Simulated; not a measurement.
Values are calculated unless marked as measured or tabulated.
Mt I, 109 electrons, occupied as [Hg] 5f14 6p5.75 6d7 7s2 6f0.25 (fractional occupations, a model configuration). Code: a radial shooting solver on a logarithmic mesh with Libxc functionals. Model: scalar-relativistic Kohn-Sham, exchange-only r2SCAN, spin-polarised, spherical densities, finite nucleus; open shells are filled with parallel spins first (spin-orbit coupling, left out, can overturn this in heavy ions); meta-GGA in the generalised Kohn-Sham scheme; Fermi nuclear charge, rms radius 6.02 fm (estimated from 0.836 A^(1/3) + 0.57 fm).

Radial electron density D(r) = 4 pi r^2 rho(r):

| r (bohr) | D(r) (e/bohr) | spin D(r) |
|---|---|---|
| 0.002817 | 136.1 | 0.000309 |
| 0.004202 | 162.4 | 0.000510 |
| 0.006268 | 168.9 | 0.00105 |
| 0.009352 | 153.3 | 0.00255 |
| 0.01395 | 143.9 | 0.00615 |
| 0.02081 | 180.8 | 0.0134 |
| 0.03105 | 225.9 | 0.0297 |
| 0.04632 | 195.2 | 0.0734 |
| 0.06965 | 192.4 | 0.124 |
| 0.1039 | 219.3 | 0.0258 |
| 0.155 | 151.4 | 0.0503 |
| 0.2313 | 172.8 | 0.193 |
| 0.345 | 86.29 | 0.0419 |
| 0.5147 | 70.15 | 0.449 |
| 0.7678 | 43.72 | -0.0338 |
| 1.145 | 19.73 | 1.64 |
| 1.723 | 8.101 | 2.17 |
| 2.57 | 2.890 | 0.775 |
| 3.834 | 0.5977 | 0.0501 |
| 5.719 | 0.04194 | -0.00691 |
| 8.532 | 0.0006674 | -0.000300 |
| 18.99 | 0.0004619 | 0.000462 |
| 28.33 | 0.003846 | 0.00385 |
| 42.6 | 0.007107 | 0.00711 |
| 63.55 | 0.002995 | 0.00299 |

D(r) has 6 maxima, at r = 0.00569, 0.0326, 0.0944, 0.222, 0.515, 42.3 bohr, and minima at 0.0129, 0.0579, 0.161, 0.428 bohr, inside which lie 1.78, 10.60, 30.31, 62.83 electrons.

Time and hardware: the calculation behind this took 1.2 s (wall time) on one thread (processor not recorded).
